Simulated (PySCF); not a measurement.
titanium atom (Ti), triplet.

The PySCF input:
```python
from pyscf import gto, scf

mol = gto.Mole()
mol.atom = '''
    Ti    0.00000000    0.00000000    0.00000000
'''
mol.basis = 'def2-sv(p)'
mol.spin = 2
mol.verbose = 4
mol.build()

mf = scf.UHF(mol)
mf.kernel()
```

### Question
What is the computed HOMO energy (HF/def2-SV(P) run with PySCF)?

### Answer
-5.69 eV

### Question
What <S^2> does HF/def2-SV(P) give?

### Answer
2.006

### Question
Give the number of basis functions at the level HF/def2-SV(P).

### Answer
24

### Question
Estimate the dipole moment that HF/def2-SV(P) returns for this input.

### Answer
0.00 D

These values belong to the state on which the SCF converged, which isn't shown to be the lowest.
